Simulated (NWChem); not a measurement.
```json
[
 {"": "A", "SMILES": "[SnH2]", "formula": "SnH2, singlet", "geometry optimised at": "PBE0/def2-SVP"},
 {"": "B", "SMILES": "[Sn]([NH2])[Cl]", "formula": "SnNH2Cl, singlet", "geometry optimised at": "PBE-D3(BJ)/def2-SVP"},
 {"": "C", "SMILES": "[NH2][GeH]([NH2])[NH2]", "formula": "GeN3H7", "geometry optimised at": "PBE-D3(BJ)/def2-SVP"},
 {"": "D", "SMILES": "[O](C)[SnH]", "formula": "CH4OSn, singlet", "geometry optimised at": "PBE0/def2-SVP"}
]
```

Question: Rank by dipole moment, lowest first, as NWChem gives it at LRC-wPBEh/def2-SVP; def2 core potentials past Kr. Flexible species stand in one conformer each, which need not be the lowest.

Answer: A (0.56 D), D (1.03 D), C (1.41 D), B (3.37 D)
